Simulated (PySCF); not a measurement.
Isomers of C8H5F3, mass 158.034 u with the commonest isotopes. Theory: PBE0-D3(BJ)/def2-SVP geometry optimisation, gas phase in PySCF. One conformer each, none proved a minimum here; rigid rotors.

Question: Order these by dipole moment, largest first.
A. `[CH2:1]=[CH:2][CH2:3][C:4]#[C:5][C:6]#[C:7][C:8]([F:9])([F:10])[F:11]` with C1–C2–C3–C4 -124°
B. `[F:1][C:2]([F:3])=[C:4]([F:5])[c:6]1[cH:7][cH:8][cH:9][cH:10][cH:11]1` with C2–C4–C6–C7 179°
C. `[CH2:1]=[C:2]1[CH:3]=[CH:4][C:5]([C:6]([F:7])=[C:8]([F:9])[F:10])=[CH:11]1` with C4–C5–C6–F7 180°

Answer: A (4.20 D), C (2.02 D), B (1.60 D).

Question: Order these by rotational constant C, smallest first.
A. `[CH2:1]=[CH:2][CH2:3][C:4]#[C:5][C:6]#[C:7][C:8]([F:9])([F:10])[F:11]` with C1–C2–C3–C4 -124°
B. `[F:1][C:2]([F:3])=[C:4]([F:5])[c:6]1[cH:7][cH:8][cH:9][cH:10][cH:11]1` with C2–C4–C6–C7 179° ((trifluorovinyl)benzene)
C. `[CH2:1]=[C:2]1[CH:3]=[CH:4][C:5]([C:6]([F:7])=[C:8]([F:9])[F:10])=[CH:11]1` with C4–C5–C6–F7 180°

Answer: A (276.6 MHz), C (512.5 MHz), B (547.3 MHz).

Question: Order these by rotational constant B, smallest first.
A. `[CH2:1]=[C:2]1[CH:3]=[CH:4][C:5]([C:6]([F:7])=[C:8]([F:9])[F:10])=[CH:11]1` with C4–C5–C6–F7 180°
B. `[CH2:1]=[CH:2][CH2:3][C:4]#[C:5][C:6]#[C:7][C:8]([F:9])([F:10])[F:11]` with C1–C2–C3–C4 -124°
C. `[F:1][C:2]([F:3])=[C:4]([F:5])[c:6]1[cH:7][cH:8][cH:9][cH:10][cH:11]1` with C2–C4–C6–C7 179°

Answer: B (281.6 MHz), A (631.9 MHz), C (704.5 MHz).

| SMILES | point group | Ia (u·Å²) | Ib (u·Å²) | Ic (u·Å²) | κ | μa (D) | μb (D) | μc (D) |
| --- | --- | --- | --- | --- | --- | --- | --- | --- |
| FC(F)=C(F)c1ccccc1 | Cs | 206.10 | 717.38 | 923.46 | -0.83 | 1.45 | 0.66 | 0.00 |
| C=C1C=CC(C(F)=C(F)F)=C1 | Cs | 186.43 | 799.77 | 986.16 | -0.89 | 1.94 | 0.58 | 0.01 |
| C=CCC#CC#CC(F)(F)F | C1 | 136.98 | 1794.81 | 1826.89 | -1.00 | 4.17 | 0.52 | 0.04 |

Cost: 3 timed runs behind this (PBE0-D3(BJ)/def2-SVP geometry optimisation; inputs of 16 atoms) took 2.3 to 9.8 min of wall time each, on one thread of Arm Neoverse N1 or Intel Xeon 6975P-C (where recorded). Some hosts were shared with other jobs.
